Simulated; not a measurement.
Two isomers of C2H7FGaNO: A = `CC(F)[O][GaH][NH2]`, B = `CN[C](O)(F)[GaH2]`.

Calculated with an electronic-structure code (gas phase, PBE0-D4/def2-TZVP geometries, no zero-point term in ΔE). CCSD(T)/CBS adds triple-zeta CCSD(T) − MP2 to the extrapolated MP2 energy (def2 sets, frozen cores). DFT in def2-TZVPP. B3LYP here is the variant with VWN-RPA as its local correlation; programs differ in this. For Ga outer-core shells are correlated without core-valence functions, which leaves a few kJ/mol of doubt a bond. Scalar relativity is left out up to krypton. One conformer a species, not always the lowest.

Q: Which is lower in electronic energy at CCSD(T)/CBS, and by how much? (Estimate.)

A: the program gave: A, by 58.6 kcal/mol.

Q: Give E(B) − E(A) in kcal/mol with B3LYP-D4, B3LYP, r2SCAN-D4, B2PLYP, HF/def2-TZVPP, ωB97M-V, LDA (SPW92). (An estimate is asked.)

A: The calculation gave: B3LYP-D4 55.7, B3LYP 56.8, r2SCAN-D4 57.1, B2PLYP 58.8, HF/def2-TZVPP 60.9, ωB97M-V 55.3, LDA (SPW92) 50.9. None reverses the order clearly.

Q: Does the order hold for the free energy at 298.15 K (harmonic terms from PBE0-D4)? (Estimate.)

A: The calculation gave: Yes: G(B) − G(A) = +57.1 kcal/mol, for one conformer each. Modes under 60 cm⁻¹, often nearly free rotors, make the harmonic entropy too high.

Largest T1 diagnostic: 0.013.

At CCSD(T), def2-SVP lies −2.8 kcal/mol from the extrapolated value and def2-TZVPP −0.2 kcal/mol. Leaving LDA and LC-ωPBE aside and taking each functional with its dispersion term where it has one, the values, not all of them listed here, spread over 7.6 kcal/mol, from revPBE-D4 to B2PLYP. LDA lies −2.1 kcal/mol from PBE without D4.

Wall times of runs on species here (13 atoms): CCSD(T)/def2-SVP single point (2 runs), 5.5 s each; revPBE-D4/def2-TZVPP single point (2 runs), 4.7 to 6.5 s each; PBE-D4/def2-TZVPP single point (2 runs), 6.5 s each; B97M-V/def2-TZVPP single point (2 runs), 6.5 to 8.5 s each; CCSD(T)/def2-TZVPP single point (2 runs), 15 to 20 s each; PBE0-D4/def2-TZVP vibrational analysis (2 runs), 1.9 to 2.5 min each. They ran on one NVIDIA H100 GPU, with 2 threads of AMD EPYC 7R13. The hosts and some GPUs were shared, and the program was a development build.
